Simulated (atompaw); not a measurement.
**Building the PAW (atompaw) potential for Cu (PBE, scalar-relativistic).**

Cu (Z = 29), PAW, made with atompaw 4.2.0.5 (PBE, scalar-relativistic). Core [Ar], reference 3d10 4s1 4p0. Waves: 4s (bound); 4s channel at 2.45 Ry; 4p (bound, empty); 4p channel at 1.4 Ry; 3d (bound); 3d channel at 1.45 Ry. Local part: ultrasoft scheme with l = 3 at 0 Ry, radius 2.10 bohr. Core correction: smooth core density matched at 2.60 bohr. Augmentation charge: sinc compensation charge, radius 2.60 bohr; PAW radius 3.00 bohr; waves and projectors: bloechl.

All-electron outer shells of the reference configuration (PBE, scalar-relativistic, ld1.x):

```tsv
shell	level (eV)	outermost node (bohr)	outermost maximum (bohr)
3s	-114.70	0.29	0.61
3p	-72.14	0.26	0.62
3d	-5.04	–	0.60
4s	-4.61	0.89	2.27
4p	-0.70	0.97	3.65
```

Q: Estimate the cutoffs (Ry, on a coarse ladder) from which the occupation-weighted sum of valence levels, in a spherical-Bessel basis at the reference potential, stays within 10 and 1 mRy of its value at 400 Ry.

A: 25 Ry and 30 Ry.

Q: Does the potential have ghost states?

A: No extra level below or beside the all-electron valence levels (s, p, d, f tested).

Q: Is the overlap operator S = 1 + Σ q|β⟩⟨β| positive definite (Bessel basis up to 400 Ry)?

A: Yes: its lowest eigenvalue is 0.41 (s channel).

Q: Which valence shell sets the plane-wave cutoff?

A: 3d: its level needs 25 Ry to come within 1 mRy, against 8 Ry for 4s.

The atompaw run behind this took 4.3 s on one thread (processor not recorded).
